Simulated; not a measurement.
`CNBB(O)S` + H₂S → `OB(S)S` + `BNC`  (cleavage of the B–B bond)

Calculated with an electronic-structure code (gas phase, PBE0-D4/def2-TZVP geometries, no zero-point term in ΔE). CCSD(T)/CBS is the MP2 limit (def2-TZVPP, def2-QZVPP) plus CCSD(T) − MP2 in def2-TZVPP, frozen cores. This one scheme is used for every species. DFT in def2-TZVPP. B3LYP here is the variant with VWN-RPA as its local correlation; programs differ in this. One conformer a species, not always the lowest.

```tsv
level	ΔE (kJ/mol)	difference from CCSD(T)/CBS
B2PLYP	-79.0	-3.6
PBE	-73.7	1.7
r2SCAN	-80.1	-4.7
PBE0	-77.0	-1.6
B3LYP	-76.8	-1.4
HF/def2-TZVPP	-84.6	-9.2
SCS-MP2/def2-TZVPP	-80.7	-5.3
CCSD(T)/def2-TZVPP	-74.2	1.2
MP2/def2-QZVPP	-83.4	-8.0
CCSD/CBS(def2)	-75.6	-0.2
CCSD(T)/CBS	-75.4	0
```

Largest T1 diagnostic among the species: 0.014.

From PBE to PBE0 (25 % exact exchange), in def2-TZVPP and without D4, ΔE moves by −3.3 kJ/mol.

CCSD(T)/CBS has its own doubt, a few kJ/mol and more with outer-core shells, so smaller differences from it don't rank the levels.

Wall times of runs on species here (3 to 13 atoms): PBE0-D4/def2-TZVPP single point (4 runs), 0.25 to 4 s each; PBE0-D4/def2-TZVP vibrational analysis (3 runs), 2.9 s to 4.1 min each. They ran on 2 to 4 threads of AMD EPYC 7R13 or Arm Neoverse V2 (where recorded). Some hosts were shared, and the program was a development build.
